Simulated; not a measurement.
Kinetic energies: the exact non-interacting value of the Kohn-Sham orbitals and orbital-free approximations, as 100 (|E| - |E exact|)/|E exact|, negative where the magnitude is too small. Species: Mt4+ [Rn] 5f14 6d5; Li [He] 2s1; Cl2+ [Ne] 3s2 3p3; Eu2+ [Xe] 4f7. All-electron calculation, non-relativistic Kohn-Sham, PBE, spin-polarised, spherical densities, point nucleus. Program: a radial shooting solver on a logarithmic mesh with Libxc functionals. Every spin shell is full or empty, so the densities are truly spherical. Functionals are evaluated on that one density, not self-consistently.

functional          Mt4+       Li     Cl2+     Eu2+
exact (hartree)  38379.8  7.41580  458.126  10422.7
Thomas-Fermi       -4.17   -10.26    -7.17    -5.01
von Weizsacker    -68.11    -2.71   -40.13   -61.50
TF + vW           +27.73   +87.03   +52.70   +33.48
TF + vW/5          +2.21    +9.20    +4.80    +2.69
APBEK              +0.06    +0.28    +0.30    +0.03
Perdew 92          -0.61    +0.57    -0.51    -0.73
Thakkar            -0.85    +0.59    -0.05    -0.73
LKT               +14.18   +57.62   +30.09   +17.48
PG1               +11.02   +50.11   +24.34   +13.67
DePristo-Kress     -0.20    -0.28    +0.09    -0.20
Ernzerhof          -0.44    +3.36    +0.09    -0.49

Cost: 4 timed runs behind this took 0.16 to 0.5 s of wall time each, on one thread (processor not recorded).
